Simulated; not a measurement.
C$_{4}$H$_{12}$Ge, SMILES `C[CH2][GeH2][CH2]C` at its PBE0-D4/def2-TZVP geometry, where that method's forces vanish. Total charge 0; spin multiplicity 1.

```json
{"atom": "C1", "x (Å)": "1.5844", "y (Å)": "-1.0314", "z (Å)": "-1.0656"}
{"atom": "C2", "x (Å)": "0.6980", "y (Å)": "0.1405", "z (Å)": "-1.4647"}
{"atom": "Ge3", "x (Å)": "0.2604", "y (Å)": "1.3200", "z (Å)": "0.0431"}
{"atom": "C4", "x (Å)": "-0.6107", "y (Å)": "0.3023", "z (Å)": "1.4790"}
{"atom": "C5", "x (Å)": "-1.8704", "y (Å)": "-0.4181", "z (Å)": "1.0183"}
{"atom": "H6", "x (Å)": "1.8225", "y (Å)": "-1.6671", "z (Å)": "-1.9231"}
{"atom": "H7", "x (Å)": "2.5318", "y (Å)": "-0.6904", "z (Å)": "-0.6391"}
{"atom": "H8", "x (Å)": "1.1015", "y (Å)": "-1.6653", "z (Å)": "-0.3168"}
{"atom": "H9", "x (Å)": "1.1815", "y (Å)": "0.7471", "z (Å)": "-2.2354"}
{"atom": "H10", "x (Å)": "-0.2416", "y (Å)": "-0.2152", "z (Å)": "-1.8976"}
{"atom": "H11", "x (Å)": "-0.6863", "y (Å)": "2.4456", "z (Å)": "-0.4318"}
{"atom": "H12", "x (Å)": "1.5577", "y (Å)": "1.9693", "z (Å)": "0.5764"}
{"atom": "H13", "x (Å)": "0.1184", "y (Å)": "-0.4097", "z (Å)": "1.8769"}
{"atom": "H14", "x (Å)": "-0.8373", "y (Å)": "0.9971", "z (Å)": "2.2924"}
{"atom": "H15", "x (Å)": "-2.3422", "y (Å)": "-0.9688", "z (Å)": "1.8370"}
{"atom": "H16", "x (Å)": "-1.6550", "y (Å)": "-1.1391", "z (Å)": "0.2249"}
{"atom": "H17", "x (Å)": "-2.6125", "y (Å)": "0.2829", "z (Å)": "0.6263"}
```

Question: For each bond, give half the difference of the two atoms' forces along it (eV/Å; positive pushes the atoms apart) under PBE-D4, r2SCAN-D4, B3LYP-D4, ωB97M-V in def2-TZVPP. (Estimate.)

Answer: Computed: 
```json
{"bond": "C1–C2", "length (Å)": "1.523", "PBE-D4": "-0.01", "r2SCAN-D4": "0.13", "B3LYP-D4": "0.19", "ωB97M-V": "0.23"}
{"bond": "C1–H7", "length (Å)": "1.093", "PBE-D4": "0.11", "r2SCAN-D4": "-0.04", "B3LYP-D4": "-0.06", "ωB97M-V": "-0.07"}
{"bond": "C1–H8", "length (Å)": "1.094", "PBE-D4": "0.11", "r2SCAN-D4": "-0.03", "B3LYP-D4": "-0.07", "ωB97M-V": "-0.07"}
{"bond": "C2–Ge3", "length (Å)": "1.964", "PBE-D4": "0.05", "r2SCAN-D4": "0.02", "B3LYP-D4": "0.13", "ωB97M-V": "-0.01"}
{"bond": "C2–H9", "length (Å)": "1.093", "PBE-D4": "0.10", "r2SCAN-D4": "-0.03", "B3LYP-D4": "-0.11", "ωB97M-V": "-0.09"}
{"bond": "C2–H10", "length (Å)": "1.094", "PBE-D4": "0.10", "r2SCAN-D4": "-0.03", "B3LYP-D4": "-0.11", "ωB97M-V": "-0.09"}
{"bond": "Ge3–C4", "length (Å)": "1.964", "PBE-D4": "0.05", "r2SCAN-D4": "0.02", "B3LYP-D4": "0.13", "ωB97M-V": "-0.01"}
{"bond": "Ge3–H11", "length (Å)": "1.546", "PBE-D4": "0.04", "r2SCAN-D4": "-0.06", "B3LYP-D4": "-0.07", "ωB97M-V": "-0.07"}
{"bond": "Ge3–H12", "length (Å)": "1.546", "PBE-D4": "0.04", "r2SCAN-D4": "-0.06", "B3LYP-D4": "-0.07", "ωB97M-V": "-0.07"}
{"bond": "C4–C5", "length (Å)": "1.523", "PBE-D4": "-0.01", "r2SCAN-D4": "0.13", "B3LYP-D4": "0.19", "ωB97M-V": "0.23"}
{"bond": "C4–H13", "length (Å)": "1.094", "PBE-D4": "0.10", "r2SCAN-D4": "-0.03", "B3LYP-D4": "-0.11", "ωB97M-V": "-0.09"}
{"bond": "C4–H14", "length (Å)": "1.093", "PBE-D4": "0.10", "r2SCAN-D4": "-0.03", "B3LYP-D4": "-0.11", "ωB97M-V": "-0.09"}
{"bond": "C5–H16", "length (Å)": "1.094", "PBE-D4": "0.11", "r2SCAN-D4": "-0.03", "B3LYP-D4": "-0.07", "ωB97M-V": "-0.07"}
{"bond": "C5–H17", "length (Å)": "1.093", "PBE-D4": "0.11", "r2SCAN-D4": "-0.04", "B3LYP-D4": "-0.06", "ωB97M-V": "-0.07"}
```

B3LYP here is the variant with VWN-RPA as its local correlation; programs differ in this.

Wall times of runs on this molecule (17 atoms): PBE-D4/def2-TZVPP single point, 5 s; PBE0-D4/def2-TZVPP single point, 6.5 s; r2SCAN-D4/def2-TZVPP single point, 9.5 s; B97M-V/def2-TZVPP single point, 19 s; wB97M-V/def2-TZVPP single point, 23 s; PBE0-D4/def2-TZVP relaxation, 53 s. They ran on 4 threads of Arm Neoverse V2. The hosts were shared with other jobs. The program was a development build.
